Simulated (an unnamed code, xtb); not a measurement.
## Isomers of C3H11PSi2 in order of energy

9 gas-phase structures of C3H11PSi2, from a drawn sample of its isomers (lower ones may exist). Each was relaxed with GFN2-xTB; where two conformers were screened, the lower at r2SCAN-D4/def2-SVP is listed:

A. `[SiH3][Si@H](P)C1CC1`, a singlet
B. `C=C(C)[SiH2][SiH2]P`, a singlet
C. `[SiH3][Si]1(P)CCC1`, a singlet
D. `C[Si@@H]1CC[SiH2]P1`, a singlet
E. `[SiH3]P[SiH2]C1CC1`, a singlet
F. `C[C@@H]1[C@@H]([SiH3])P1[SiH3]`, a singlet
G. `C[C@@H]1[SiH2]C[Si@H]1P`, a singlet
H. `C/C([SiH3])=C/[SiH2]P`, a singlet
I. `C=CC[SiH2]P[SiH3]`, a singlet

**Question.** Which do you expect lowest at r2SCAN-D4/def2-SVP, and how would the others follow?

**Answer.** Calculated order at r2SCAN-D4/def2-SVP: D (0.0), G (24.5), C (36.5), I (36.5), E (39.5), B (41.6), F (43.0), A (44.6), H (45.0) kcal/mol. Less than 1 kcal/mol parts C and I; A and H, so the order within those pairs means little.

Energies above the lowest of each column, in kcal/mol; the last columns are at B3LYP/def2-SVP geometries and were run for some of them only (a dash: not run or not comparable):

```tsv
structure	GFN2-xTB	HF/STO-3G	r2SCAN-D4/def2-SVP	B3LYP/def2-SVP	CCSD(T)/def2-SVP + ΔMP2/def2-TZVPP
D	0.0	0.0	0.0	0.0	0.0
G	22.2	31.3	24.5	20.4	20.6
C	20.4	37.8	36.5	32.2	34.9
I	13.5	62.7	36.5	–	–
E	8.1	56.7	39.5	–	–
B	25.5	63.1	41.6	–	–
F	8.5	59.8	43.0	–	–
A	21.7	59.1	44.6	–	–
H	19.9	65.7	45.0	–	–
```

Every level run on D puts it lowest or level with the lowest. Some further structures that were screened fall inside this span and aren't listed. Flexible structures stand in one conformer each, not always the lowest. C keeps a small imaginary mode. Frequencies (GFN2-xTB) were run for C, D, G alone. ΔMP2 is the change of the MP2 energy from the smaller to the larger basis.

Over these structures GFN2-xTB departs from r2SCAN-D4/def2-SVP by 9.3 kcal/mol on average once a common shift is removed. The r2SCAN-D4/def2-SVP energy: about 2.8 s on a shared host (unnamed code, xtb 6.7.1).

Hardware used for the timed runs behind this: 4 threads of Arm Neoverse V1. The machines were shared, and the unnamed code was a development build.
